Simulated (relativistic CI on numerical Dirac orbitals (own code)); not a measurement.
Electric-dipole lines of Es LXXXIII

Calculated at this level of theory: Dirac-Coulomb-Breit CI, orbitals from a KLI potential per configuration, model QED (radiative potential, 1s self-energy scaled to tabulated hydrogen-like ionisation energies), unscaled Slater integrals (own radial code, finite nucleus).

Configuration list (outside the closed core [Ne]): 3s²3p⁵, 3s²3p⁴3d, 3s3p⁶, 3s3p⁵3d, 3s3p⁴3d², 3p⁶3d, 3s²3p³3d4p, 3s²3p⁴4s, 3s3p⁴3d4s, 3s²3p⁴4p, 3p⁶4s, 3s²3p⁴4d, 3p⁶4p, 3s²3p⁴4f, 3s3p⁵4s, 3s3p⁵4p, 3p⁵3d4p, 3s3p⁵4d, 3s3p⁵4f, 3s²3p⁴5s, 3s²3p³4s4p, 3s²3p⁴5p, 3s²3p⁴5d, 3s²3p⁴5f, 3s²3p⁴5g, 3s3p⁴4s², 3s3p⁵5s, 3s²3p⁴6s, 3s²3p³3d², 3s²3p²3d³, 3s3p³3d³, 3s²3p²3d²4s, 3s²3p²3d²4p, 3s²3p²3d²4d, 3p⁵3d², 3p⁴3d³, 3p⁴3d²4s, 3p⁴3d²4p, 3p⁴3d²4d, 3s²3p³3d4s, 3s3p³3d²4s, 3s²3p²3d4s², 3s²3p²3d4s4p, 3s²3p²3d4s4d, 3p⁵3d4s, 3p⁴3d4s², 3p⁴3d4s4p, 3p⁴3d4s4d, 3s²3p³4s², 3s3p³3d4s², 3s²3p²4s²4p, 3s²3p²4s²4d, 3s²3p³4p², 3s²3p²3d4p², 3s3p³3d4p², 3s²3p²4s4p², 3s²3p²4p³, 3s²3p²4p²4d. Double excitations out of closed p, d and f shells are left out; levels of such configurations are missing from the list, as are those of other unlisted configurations, and high levels can miss mixing partners. These lack a partner that the ground configuration has and come out too high: 3s²3p⁴4f, 3s3p⁵4p, 3s3p⁵4d, 3s3p⁵4f, 3s²3p⁴5s.

```csv
λ vac (nm),Lower,Upper,A (s⁻¹),gf,Branching (%)
0.63658,3s²3p³3d² ²G°7/2 [15],3s²3p²3d³ ²F5/2 [169],8.03e+13,2.93e+00,73.0
0.64002,3s²3p³3d² ²H°11/2 [23],3s²3p²3d³ ²G9/2 [276],7.89e+13,4.84e+00,94.5
0.64091,3s²3p⁴3d ²F7/2 [5],3s²3p³3d² ²D°5/2 [96],8.44e+13,3.12e+00,83.5
0.64185,3s²3p⁴3d ²D3/2 [2],3s²3p³3d² ⁴P°1/2 [94],8.76e+13,1.08e+00,92.0
0.64276,3s²3p⁴3d ⁴F9/2 [8],3s²3p³3d² ⁴D°7/2 [152],7.42e+13,3.68e+00,98.3
0.64346,3s²3p⁴3d ⁴D5/2 [3],3s²3p³3d² ⁴D°3/2 [95],6.38e+13,1.58e+00,81.5
0.64394,3s²3p⁴3d ²D3/2 [6],3s²3p³3d² ²D°3/2 [98],8.25e+13,2.05e+00,81.0
0.64432,3s²3p³3d² ²G°9/2 [29],3s²3p²3d³ ²G9/2 [282],6.64e+13,4.13e+00,73.4
0.64492,3s²3p⁴3d ²F7/2 [7],3s²3p³3d² ²D°5/2 [150],6.44e+13,2.41e+00,99.1
0.64536,3s²3p³3d² ²H°11/2 [23],3s²3p²3d³ ²H11/2 [271],8.72e+13,6.53e+00,87.9
0.64632,3s²3p⁵ ²P°3/2 [1],3s²3p⁴3d ²P1/2 [66],9.73e+13,1.22e+00,100.0
0.64745,3s²3p⁴3d ⁴D5/2 [3],3s²3p³3d² ²D°5/2 [92],3.48e+13,1.31e+00,76.1
0.64749,3s²3p⁴3d ²F7/2 [5],3s²3p³3d² ²F°7/2 [93],6.69e+13,3.36e+00,90.7
0.64889,3s²3p⁴3d ²D5/2 [12],3s²3p³3d² ²F°7/2 [165],4.89e+13,2.47e+00,74.7
0.65138,3s²3p⁴3d ²D5/2 [10],3s²3p³3d² ²F°7/2 [155],4.24e+13,2.16e+00,85.0
0.65298,3s²3p⁵ ²P°3/2 [1],3s²3p⁴3d ²P3/2 [65],3.91e+13,9.99e-01,99.9
0.65404,3s²3p⁴3d ⁴F9/2 [8],3s²3p³3d² ⁴G°11/2 [135],3.53e+13,2.72e+00,99.9
0.65415,3s²3p³3d² ²G°7/2 [15],3s²3p²3d³ ²G7/2 [162],6.58e+13,3.38e+00,99.5
0.65487,3s²3p⁴3d ²F7/2 [7],3s²3p³3d² ⁴F°9/2 [131],2.85e+13,1.83e+00,91.6
0.65506,3s²3p⁵ ²P°3/2 [1],3s²3p⁴3d ²D5/2 [64],3.79e+13,1.46e+00,99.9
```

Terms are leading LS components. Brackets give the number of a level in order of energy, since labels repeat. The list gives strong lines, with weight on those to low levels, without lines whose two gauges differ by over a factor of 2.5, among the lowest 400 of 10092 levels, so that lines to higher ones, which can be the strongest, are missing. Levels whose partners in the same complex of configurations lie outside the list can be far off, and so can their lines. Rates are taken at the computed energies, electric ones in the length gauge.

At this charge energies of transitions that change n are usually good to better than 1 %, and those within a shell (Δn = 0) to a few per cent.

LS names give the leading component of a level, which can be under half, so a name can repeat, a term be missing and a line seem to break the LS rules.

The calculation behind this took 12 s of wall time on one thread of Arm Neoverse V2. The host was shared with other jobs.
